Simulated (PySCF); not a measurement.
## CH4Cl2OSi

The system: CH4Cl2OSi, a small molecule; neutral, singlet. The structure, one conformer, was relaxed in the gas phase by PBE0-D3(BJ)/def2-SVP. No frequency run checks that it is a minimum.

SMILES: C[Si](O)(Cl)Cl

```xyz
9

Si   -0.355   -0.382    0.174
C     0.707    1.113   -0.003
O     0.244   -1.580   -0.781
Cl   -0.408   -1.013    2.140
Cl   -2.305    0.035   -0.360
H     0.313    1.932    0.615
H     0.730    1.440   -1.053
H     1.733    0.885    0.322
H    -0.198   -2.434   -0.764
```
Atoms count from 1 in this order.

Shieldings: GIAO PBE0/pcSseg-2. Shifts are against computed references at the same level: C TMS (σ 184.1 ppm), H TMS (σ 31.24 ppm), Si TMS (σ 341.3 ppm). Core levels by delta-SCF with SCAN, pcX-2 on the ionised atom and pcseg-1 elsewhere, spin-free X2C (2p3/2 is the spin-free 2p value less a third of a first-order spin-orbit splitting); from the vacuum level, for chosen atoms.

**Question.** Give the shieldings and core levels atom by atom.

**Answer.** 
| atoms | bonded to | σ (ppm) | δ (ppm) | core level (eV) |
| --- | --- | --- | --- | --- |
| Si1 | 1 C + 2 Cl + 1 O | 332.9 | 8.4 | 2p3/2 108.92 |
| C2 | 1 Si + 3 H | 179.9 | 4.2 | 1s 290.99 |
| O3 | 1 Si + 1 H | 236.6 | - | 1s 539.29 |
| Cl4 Cl5 | 1 Si | 824.0 | - | 2p3/2 206.18 |
| H6 H7 H8 | 1 C | 30.60 | 0.65 | - |
| H9 | 1 O | 28.84 | 2.41 | - |

Values are those of this one static structure, with the three H of a rotating XH3 group averaged; atoms that internal rotation interchanges would show their mean in an NMR spectrum.

**Question.** By CAM-B3LYP/def2-SVPD (TDDFT singlets, Tamm-Dancoff triplets, ionisation by delta-SCF), where does absorption start, and what does vertical ionisation take?

**Answer.** The lowest singlet lies at 7.95 eV (f 0.005), the strongest of the first 6 at 8.37 eV (f 0.158), the lowest triplet at 7.59 eV; vertical ionisation takes 11.49 eV.

Run times: 3 timed runs behind this (inputs of 9 atoms) took 22 s to 1.8 min of wall time each, on one thread of Intel Xeon Platinum 8259CL. Of these: PBE0/pcSseg-2 NMR shielding, 40 s; TDDFT CAM-B3LYP/def2-SVPD, 1.8 min. Each time covers all that its run computed. The hosts were shared, so the times are rough.
